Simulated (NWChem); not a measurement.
```tsv
	SMILES	formula	geometry optimised at
A	[Cl][Zr]([NH2])([Cl])[Cl]	ZrNH2Cl3	PBE0/def2-SVP
B	CC(=O)[SiH3]	C2H6OSi	PBE0/def2-SVP
C	C(=C)([SiH3])[SiH3]	C2H8Si2	PBE0/def2-SVP
D	ClC1(CC1)C	C4H7Cl	PBE0/def2-SVP
```

Question: Rank by dipole moment, lowest first, as NWChem gives it at N12/def2-SVP; def2 core potentials past Kr. Flexible species stand in one conformer each, which need not be the lowest.

Answer: C (0.76 D), D (1.76 D), B (2.27 D), A (3.05 D)
